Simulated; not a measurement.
`[F][Ge]1([SiH3])[BH][CH2]1` + `OBF` → `FBO[SiH3]` + `[F][GeH]1[BH][CH2]1` at 298.15 K and 1 bar (cleavage of the Si–Ge bond).

Computed with an electronic-structure code on PBE0-D4/def2-TZVP structures; ΔE is electronic, products minus reactants. CBS: MP2 limit from def2 TZ/QZ plus the TZ coupled-cluster correction, frozen cores. This one scheme is used for every species. For Ge outer-core shells are correlated without core-valence functions, which leaves a few kJ/mol of doubt a bond. Scalar relativity is left out up to krypton. One conformer a species, not always the lowest.

```json
{"species": "`[F][Ge]1([SiH3])[BH][CH2]1`", "CCSD(T)/CBS energy (Eh)": "-2531.42149", "H − E (kJ/mol)": "195.5", "S (J/(mol·K))": "379.5"}
{"species": "`OBF`", "CCSD(T)/CBS energy (Eh)": "-201.07426", "H − E (kJ/mol)": "90.9", "S (J/(mol·K))": "252.9"}
{"species": "`FBO[SiH3]`", "CCSD(T)/CBS energy (Eh)": "-491.38634", "H − E (kJ/mol)": "137.3", "S (J/(mol·K))": "316.8"}
{"species": "`[F][GeH]1[BH][CH2]1`", "CCSD(T)/CBS energy (Eh)": "-2241.13155", "H − E (kJ/mol)": "142.5", "S (J/(mol·K))": "318.3"}
```

H − E and S are ideal-gas, rigid-rotor, harmonic terms from PBE0-D4/def2-TZVP, for one conformer and one mirror image of each species. 1 Eh = 2625.50 kJ/mol, R = 8.31446 J/(mol·K).

Question: By hand: ΔE, ΔH, ΔS and ΔG.

Answer: ΔE = (-491.38634) + (-2241.13155) − (-2531.42149) − (-201.07426) = -0.02214 Eh = -58.1 kJ/mol. Δ(H − E) = 137.3 + 142.5 − 195.5 − 90.9 = -6.6, so ΔH = -64.7 kJ/mol. ΔS = 316.8 + 318.3 − 379.5 − 252.9 = 2.7 J/(mol·K). ΔG = -64.7 − 298.15 × (2.7)/1000 = -65.5 kJ/mol.

Question: By hand: the equilibrium constant, and the temperature at which ΔG would vanish if ΔH and ΔS stayed fixed.

Answer: log₁₀ K = −ΔG/(RT ln 10) = 11.5. ΔH and −TΔS have one sign here, so there is no such temperature. One of them is within its doubt of zero, so this could turn.

The number of gas molecules stays the same, so ΔS is small and ΔH decides. A doubt of 5 kJ/mol in ΔE shifts log₁₀ K by 0.9 here. Other conformers and mirror images would add mixing entropy, several J/(mol·K) or more a flexible species. These are equilibria of isolated gas molecules and say nothing of rates. Largest T1 diagnostic: 0.014 (customary marks: 0.02 for closed shells, 0.045 for open ones).

Wall times of runs on species here (5 to 11 atoms): PBE0-D4/def2-TZVP relaxation (4 runs), 15 to 37 s each; PBE0-D4/def2-TZVP vibrational analysis (4 runs), 33 s to 2.2 min each. They ran on 2 to 4 threads of various AMD EPYC, Arm Neoverse and Intel Xeon processors (where recorded). Some hosts were shared with other jobs. The program was a development build.
